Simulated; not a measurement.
Calculated with an electronic-structure code (gas phase, PBE0-D4/def2-TZVP geometries, no zero-point term in ΔE). CCSD(T)/CBS adds triple-zeta CCSD(T) − MP2 to the extrapolated MP2 energy (def2 sets, frozen cores). This one scheme is used for every species. DFT in def2-TZVPP. B3LYP here is the variant with VWN-RPA as its local correlation; programs differ in this. For As outer-core shells are correlated without core-valence functions, which leaves a few kJ/mol of doubt a bond. Scalar relativity is left out up to krypton. One conformer a species, not always the lowest.

Reaction (substitution at a C–As bond): `C[SiH2]C[AsH2]` + `BO` → `BOC[SiH2]C` + `[AsH3]`

`C[SiH2]C[AsH2]`:

Cartesian coordinates in Å:
```
C 1.292 1.093 0.970
Si 0.426 0.751 -0.651
C -1.158 -0.218 -0.396
As -0.863 -1.907 0.593
H 0.649 1.668 1.641
H 1.562 0.164 1.478
H 2.208 1.666 0.806
H 1.322 -0.030 -1.550
H 0.106 2.038 -1.334
H -1.856 0.376 0.200
H -1.628 -0.421 -1.360
H -2.094 -2.635 0.063
H 0.034 -2.545 -0.461
```

`BO`:

```xyz
5

B     0.420    0.014   -0.022
O    -0.800    0.312    0.466
H     1.357    0.519    0.524
H     0.541   -0.726   -0.961
H    -1.518   -0.119   -0.006
```

`BOC[SiH2]C`:

```xyz
14

B    -2.290   -0.578   -1.041
O    -1.203   -0.809   -0.293
C    -0.807    0.060    0.767
Si    0.841    0.890    0.340
C     2.150   -0.388   -0.025
H    -2.991    0.374   -0.814
H    -2.514   -1.357   -1.921
H    -1.585    0.809    0.959
H    -0.702   -0.545    1.673
H     1.224    1.742    1.502
H     0.621    1.769   -0.842
H     2.347   -1.007    0.854
H     3.088    0.083   -0.326
H     1.820   -1.044   -0.834
```

`[AsH3]`:

```xyz
4

As    0.588    0.136   -0.200
H    -0.573   -0.174   -1.133
H     0.250   -1.044    0.700
H    -0.264    1.083    0.632
```

CCSD(T)/CBS gives +18.5 kcal/mol.

Problem. Another level gave +14.5 kcal/mol. Which?
A. MP2/def2-TZVPP
B. B3LYP-D4/def2-TZVPP
C. PBE0/def2-TZVPP
D. B3LYP/def2-TZVPP

Solution. D. B3LYP 14.5, PBE0 16.7, B3LYP-D4 15.7, MP2/def2-TZVPP 20.9 kcal/mol.

Largest T1 diagnostic among the species: 0.014.

From PBE to PBE0 (25 % exact exchange), in def2-TZVPP and without D4, ΔE moves by +1.1 kcal/mol. The D4 term adds +1.3 kcal/mol with B3LYP and +0.6 kcal/mol with PBE0; it sums over pairs of atoms, weighted by their polarisabilities, and B3LYP, whose exchange is more repulsive, gets the larger term. In def2-TZVPP, CCSD(T) changes the Hartree–Fock value by +3.0 kcal/mol (the triples alone add +0.3 kcal/mol) and MP2 changes it by +5.8 kcal/mol.

CCSD(T)/CBS has its own doubt, a few kJ/mol and more with outer-core shells, so smaller differences from it don't rank the levels.

Wall-clock times of runs on species here (4 to 14 atoms): PBE0-D4/def2-TZVPP single point (4 runs), 0.35 to 3.8 s each; B3LYP-D4/def2-TZVPP single point (4 runs), 0.45 to 6.5 s each; PBE0-D4/def2-TZVP vibrational analysis (3 runs), 4.7 s to 3.7 min each; PBE0-D4/def2-TZVP relaxation (4 runs), 1.4 to 48 s each; CCSD(T)/def2-TZVPP single point (4 runs), 0.95 s to 4.8 min each. They ran on 2 to 4 threads of Arm Neoverse V2 (where recorded). Some hosts were shared, so the times are rough. The program was a development build.
